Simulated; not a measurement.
Consider the ligand exchange at a B–C bond: `B[CH](C)[GeH3]` + HI → `BI` + `C[CH2][GeH3]`.

Calculated with an electronic-structure code (gas phase, PBE0-D4/def2-TZVP geometries, no zero-point term in ΔE). CCSD(T)/CBS adds triple-zeta CCSD(T) − MP2 to the extrapolated MP2 energy (def2 sets, frozen cores). Functionals use def2-TZVPP. B3LYP here is the variant with VWN-RPA as its local correlation; programs differ in this. def2 core potentials past Kr. For Ge, I outer-core shells are correlated without core-valence functions, which leaves a few kJ/mol of doubt a bond. Scalar relativity is left out up to krypton.

`B[CH](C)[GeH3]`:

Cartesian coordinates in Å:
```
B 1.436 0.298 -0.513
C -0.067 0.109 -0.635
C -0.675 -1.282 -0.719
Ge -0.357 0.914 1.203
H 1.928 1.378 -0.692
H 2.133 -0.603 -0.138
H -0.581 0.838 -1.267
H -0.176 -1.973 -0.035
H -0.552 -1.684 -1.729
H -1.743 -1.295 -0.489
H -0.765 2.386 1.065
H 0.896 0.827 2.095
H -1.476 0.087 1.854
```

HI:

Z-matrix (Å, degrees):
```
I
H 1 1.610
```

`BI`:

Z-matrix (Å, degrees):
```
B
I 1 2.099
H 1 1.188 2 117.7
H 1 1.188 2 117.7 3 -180.0
```

`C[CH2][GeH3]`:

```xyz
11

C    -0.657    0.140   -1.277
C     0.579    0.245   -0.395
Ge    0.245   -0.290    1.461
H    -1.466    0.777   -0.910
H    -0.442    0.444   -2.305
H    -1.039   -0.884   -1.312
H     0.961    1.269   -0.381
H     1.386   -0.384   -0.781
H    -0.241   -1.752    1.510
H    -0.848    0.603    2.079
H     1.523   -0.167    2.311
```

Question: Is it downhill or uphill in electronic energy at CCSD(T)/CBS, and by how much? (Best estimate.)

Answer: The calculation gave: Downhill: ΔE = -53.0 kJ/mol.

Question: What do these levels give: r2SCAN-D4, B3LYP-D4, ωB97X-V, ωB97M-V, PBE, MP2/CBS(def2)? (An estimate is asked.)

Answer: the program gave: r2SCAN-D4 -48.9, B3LYP-D4 -50.2, ωB97X-V -50.5, ωB97M-V -45.8, PBE -50.3, MP2/CBS(def2) -55.8 kJ/mol.

Largest T1 diagnostic among the species: 0.012.

The D4 term adds +5.5 kJ/mol with B3LYP and +3.1 kJ/mol with PBE0; it sums over pairs of atoms, weighted by their polarisabilities, and B3LYP, whose exchange is more repulsive, gets the larger term. In def2-TZVPP, CCSD(T) changes the Hartree–Fock value by +16.9 kJ/mol (the triples alone add +1.2 kJ/mol) and MP2 changes it by +14.1 kJ/mol.

Wall-clock times of runs on species here (2 to 13 atoms): PBE0-D4/def2-TZVPP single point (4 runs), 0.35 to 3.6 s each; r2SCAN-D4/def2-TZVPP single point (4 runs), 0.8 to 6.5 s each; B97M-V/def2-TZVPP single point (3 runs), 0.9 to 7 s each; wB97M-V/def2-TZVPP single point (4 runs), 1.2 to 15 s each; PBE0-D4/def2-TZVP vibrational analysis (3 runs), 3.6 to 96 s each; CCSD(T)/def2-TZVPP single point (4 runs), 0.8 s to 4.3 min each. They ran on 2 to 4 threads of Arm Neoverse V1 or Arm Neoverse V2 (where recorded). Some hosts were shared, and the program was a development build.
